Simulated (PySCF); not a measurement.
Static response to an electric field

C₃H₈OSSi.
Geometry (GFN2-xTB, Å), atoms numbered from 1 in this order:
```xyz
14
C3H8OSSi angstrom
C      2.7937   -0.0992    0.3160
C      1.5296   -0.2549    0.6727
Si     0.0943   -0.1586   -0.5267
S     -0.1601    1.8484   -1.3130
O     -1.1674   -0.5478    0.4127
C     -2.5333   -0.4652    0.1219
H      3.6070   -0.1521    1.0230
H      3.0732    0.0910   -0.7072
H      1.2957   -0.4462    1.7121
H      0.2055   -0.9460   -1.7474
H     -0.0572    2.4687   -0.1468
H     -2.8418   -1.3170   -0.4874
H     -3.0787   -0.4785    1.0657
H     -2.7613    0.4568   -0.4179
```

Level: CAM-B3LYP/def2-SVPD (PySCF), static field, nuclei fixed, core orbitals frozen in the response. The polarisability tensor in these axes (au):

```
x   102.36  -0.20   1.93
y    -0.20  80.91  -6.10
z     1.93  -6.10  76.41
```

Problem. Give the principal values, the mean and the anisotropy Δα = √{½[(α1 − α2)² + (α2 − α3)² + (α1 − α3)²]}.

Solution. Principal values 72.09, 85.07 and 102.52 au; mean 86.56 au = 12.83 Å³ = 14.27 × 10⁻⁴⁰ C²·m²/J; Δα = 26.45 au (31 % of the mean).

Problem. What is the dipole moment, and where does it point?

Solution. (-0.12, -0.66, 0.80) D, 1.04 D in size, pointing from the negative to the positive side. Measured along this direction, the outermost atoms are S4 at the negative end and H13 and H9 at the positive end.

Problem. Find the Langevin capture rate constant for NH4+ (18.034 u) meeting this molecule (120.007 u), k = 2.342 × 10⁻⁹ cm³/s × √(α in Å³ / reduced mass in u).

Solution. The reduced mass is 15.68 u, so k = 2.12 × 10⁻⁹ cm³/s. The formula leaves out the permanent dipole, which adds to the capture rate.

Problem. Give the eigenvalues of the traceless quadrupole moment Θ = ½Σq(3rr − r²1), origin at the centre of nuclear charge.

Solution. -8.56, 1.31, 7.25 D·Å. The values depend on the origin, since the dipole doesn't vanish. The electronic extent ⟨r²⟩ about the same centre is 1058 bohr², a root-mean-square distance of 2.15 Å for the 64 electrons.

Problem. Directions of the eigenvectors, and the extent of the frame along each?

Solution. Largest value along (1.00, -0.03, 0.08), where the nuclei span 6.65 Å; middle along (0.07, 0.82, -0.56), 3.49 Å; least along (-0.05, 0.57, 0.82), 3.27 Å. The response follows the extents in order.

Problem. In TDDFT the mean static polarisability is Σ f/ω² over all singlet excitations (ω in hartree). How much of it do the 8 lowest give? Their energies (eV) and oscillator strengths: 6.12, 0.0694; 6.36, 0.0040; 6.73, 0.0093; 6.96, 0.1087; 7.08, 0.0839; 7.28, 0.0782; 7.45, 0.1372; 7.55, 0.0205.

Solution. They add up to 7.68 au, 8.9 % of the 86.56 au; the largest single term is 1.83 au, from the state at 7.45 eV. Terms in order: 1.37, 0.07, 0.15, 1.66, 1.24, 1.09, 1.83, 0.27 au. Higher excitations give the rest. The strengths listed sum to 0.511.

The structure is a single GFN2-xTB conformer in the gas phase; no vibrational or solvent corrections.

The run behind these numbers computed excited states as well. The run took 77 s on one thread, Intel Xeon at 2.50 GHz (x86_64), shared host with 64 logical CPUs at a one-minute load of 56, and the process peaked at 0.91 GiB of memory.
